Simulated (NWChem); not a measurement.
System: AlH₂OF₃; SMILES of its parts O.[F][Al]([F])[F]

Input file for NWChem:

```
start job
memory heap 200 mb stack 900 mb global 1100 mb
geometry units angstroms
  Al     0.175010    -0.055908    -0.183671
  F      1.790553    -0.423295    -0.156243
  F     -0.899134    -1.306175    -0.436704
  F     -0.266100     1.462765    -0.712410
  O     -0.367221     0.251234     1.662677
  H     -0.721550     1.148009     1.759550
  H     -1.068128    -0.370644     1.910050
end
basis spherical
  * library 6-31g*
end
dft
  xc b3lyp
  iterations 150
end
driver
  maxiter 120
end
task dft optimize
task dft freq
```

The level has its own optimisation; frequencies are unscaled.

Question: What results follow from this input? (B3LYP/6-31G* (spherical d).) Quantities: r Al–O (Å); r H–O (Å); highest harmonic frequency (cm⁻¹); lowest (cm⁻¹); zero-point energy (kcal/mol); dipole (D).

Answer: 
```
Quantity                           Value
---------------------------------  -----
r Al–O (Å)                         1.976
r H–O (Å)                          0.975
highest harmonic frequency (cm⁻¹)   3773
lowest (cm⁻¹)                        117
zero-point energy (kcal/mol)        21.0
dipole (D)                          4.99
```
